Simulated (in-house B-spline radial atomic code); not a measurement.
Successive ionisation energies of darmstadtium; each step leads to the configuration of the next row (after the last: [Ar] 3d10 4s2 4p6). NIST's values go from ground level to ground level; the uncertainty of those that are theory runs from under 0.1 % in few-electron ions to several per cent in heavy many-electron ones. Computed with a radial B-spline atomic code at the basis-set limit: non-relativistic Hartree-Fock, average of the configuration, point nuclei.

This level leaves out relativity, spin-orbit splitting included, which matters for heavy ions.

```tsv
ion	configuration	ionisation energy (eV)	tabulated value (eV)	tabulated kind	computed minus tabulated (eV)	highest orbital	largest mean radius (bohr)
Ds66+	[Kr] 4d8	4784.6	4770	tabulated theory	15	4d	0.26726
Ds67+	[Kr] 4d7	4876.9	4870	tabulated theory	7	4d	0.26643
Ds68+	[Kr] 4d6	4969.8	4960	tabulated theory	10	4d	0.26561
Ds69+	[Kr] 4d5	5063.3	5060	tabulated theory	3	4d	0.2648
Ds70+	[Kr] 4d4	5157.4	5300	tabulated theory	-143	4d	0.26398
Ds71+	[Kr] 4d3	5252.1	5400	tabulated theory	-148	4d	0.26318
Ds72+	[Kr] 4d2	5347.3	5500	tabulated theory	-153	4d	0.26237
Ds73+	[Kr] 4d1	5443.1	5600	tabulated theory	-157	4d	0.26157
```

Cost: 9 timed runs behind this needed 0.04 to 0.07 s of wall time each (median 0.06 s), on one thread (processor not recorded).
